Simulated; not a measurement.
Two isomers of C2H6AlFO: A = `[CH3][Al]([F])[CH2]O`, B = `C[O][Al]([CH3])[F]`.

Computed with an electronic-structure code on PBE0-D4/def2-TZVP structures; ΔE is electronic, products minus reactants. CCSD(T)/CBS is the MP2 limit (def2-TZVPP, def2-QZVPP) plus CCSD(T) − MP2 in def2-TZVPP, frozen cores. Functionals use def2-TZVPP. B3LYP here is the variant with VWN-RPA as its local correlation; programs differ in this. Each species was taken in one conformer, which may not be the lowest.

(1) Which is lower in electronic energy at CCSD(T)/CBS, and by how much? (An estimate is asked.)

(2) Give E(B) − E(A) in kcal/mol with PBE0-D4, PBE-D4, B2PLYP, ωB97M-V, r2SCAN-D4, HF/def2-TZVPP, B3LYP. (An estimate is asked.)

Largest T1 diagnostic: 0.012.

## Answers

(1) The calculation gave: B, by 39.5 kcal/mol.

(2) Computed: PBE0-D4 -37.5, PBE-D4 -36.1, B2PLYP -40.6, ωB97M-V -38.6, r2SCAN-D4 -39.4, HF/def2-TZVPP -43.7, B3LYP -39.8. None reverses the order clearly.

From PBE to PBE0 (25 % exact exchange), in def2-TZVPP and without D4, E(B) − E(A) moves by −1.4 kcal/mol. In def2-TZVPP, CCSD(T) changes the Hartree–Fock value by +3.9 kcal/mol (the triples alone add +0.6 kcal/mol) and MP2 changes it by +2.9 kcal/mol.

Wall-clock times of runs on species here (11 atoms): PBE-D4/def2-TZVPP single point (2 runs), 1.7 to 2.1 s each; B97M-V/def2-TZVPP single point, 6.5 s; MP2/def2-QZVPP single point (2 runs), 14 to 18 s each; CCSD(T)/def2-TZVPP single point (2 runs), 1.8 to 2.2 min each. They ran on 4 threads of Arm Neoverse V1 or Arm Neoverse V2. The hosts were shared, and the program was a development build.
